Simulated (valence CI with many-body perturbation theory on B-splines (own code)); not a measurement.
**Which ion has this spectrum?**

A relativistic CI+MBPT calculation for an atom or ion with 6 electrons gives these levels (× 10³ cm⁻¹):

| J | Parity | E | g |
| --- | --- | --- | --- |
| 0 | even | 0.00 |  |
| 1 | even | 28871 | 1.45 |
| 2 | even | 29008 | 1.11 |
| 2 | odd | 32291 | 1.46 |
| 1 | odd | 33225 | 1.11 |
| 2 | even | 58243 | 1.28 |
| 0 | even | 58925 |  |
| 2 | odd | 60893 | 1.53 |
| 3 | odd | 61268 | 1.27 |
| 0 | odd | 62022 |  |
| 1 | odd | 62257 | 1.29 |
| 2 | odd | 62302 | 1.02 |
| 1 | odd | 62356 | 1.26 |
| 2 | even | 65917 | 1.28 |

The energies are calculated, and their last digits are not significant.

**Question.** Which is it?
A. U86+
B. Pa85+
C. Th84+
D. Ac83+

**Answer.** C. Th84+, ground level (2s^2 2p1/2^2) J=0.

Cost: the calculation behind this needed 1.7 min on one thread of Arm Neoverse V1. The host was shared with other jobs, which can slow a run.
